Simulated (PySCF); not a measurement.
Orbital levels and atomic charges: C12H8N4

System: C12H8N4 (photoswitch), SMILES N#Cc1ccc(/N=N/c2cccnc2)cc1.

Cartesian coordinates (Å):
```
  1 N    -6.529    0.033   -0.432
  2 C    -5.392    0.150   -0.339
  3 C    -3.991    0.283   -0.221
  4 C    -3.426    1.521    0.106
  5 C    -2.063    1.641    0.235
  6 C    -1.234    0.532    0.013
  7 N     0.105    0.663    0.274
  8 N     0.935    0.026   -0.420
  9 C     2.225   -0.135   -0.035
 10 C     3.277   -0.036   -0.958
 11 C     4.547   -0.404   -0.565
 12 C     4.746   -0.849    0.738
 13 N     3.753   -0.982    1.601
 14 C     2.540   -0.650    1.241
 15 C    -1.807   -0.707   -0.315
 16 C    -3.172   -0.832   -0.423
 17 H    -4.070    2.375    0.264
 18 H    -1.610    2.589    0.479
 19 H     3.084    0.364   -1.942
 20 H     5.379   -0.327   -1.248
 21 H     5.729   -1.102    1.108
 22 H     1.748   -0.811    1.961
 23 H    -1.157   -1.558   -0.456
 24 H    -3.618   -1.784   -0.668
```

Method: PBE/6-31G*, gas phase, PySCF, fitting set def2-universal-JFIT, grid level 1.

(1) Give the orbital energies near the gap.

(2) Give the partial charges of the non-hydrogen atoms.

## Answers

(1) 
```
orbital     eV
 HOMO-4  -7.02
 HOMO-3  -6.83
 HOMO-2  -6.78
 HOMO-1  -5.92
   HOMO  -5.06
   LUMO  -3.55
 LUMO+1  -1.80
 LUMO+2  -1.58
 LUMO+3  -1.55
```

(2) 
```csv
atom,Mulliken,IAO,Hirshfeld
N1,-0.30,-0.22,-0.21
C2,0.08,0.13,0.06
C3,0.12,-0.04,0.02
C4,-0.15,-0.12,-0.02
C5,-0.15,-0.14,-0.03
C6,0.25,0.11,0.05
N7,-0.24,-0.12,-0.06
N8,-0.24,-0.12,-0.06
C9,0.23,0.07,0.04
C10,-0.11,-0.13,-0.02
C11,-0.15,-0.17,-0.04
C12,-0.01,-0.02,0.02
N13,-0.31,-0.24,-0.15
C14,-0.02,-0.03,0.02
C15,-0.15,-0.15,-0.03
C16,-0.15,-0.12,-0.02
```

The TDDFT PBE/6-31G* run behind this (24 atoms in its input) needed 63 s of wall time on one thread of Arm Neoverse N1, with a peak memory of 0.52 GiB. The host was shared with other jobs.
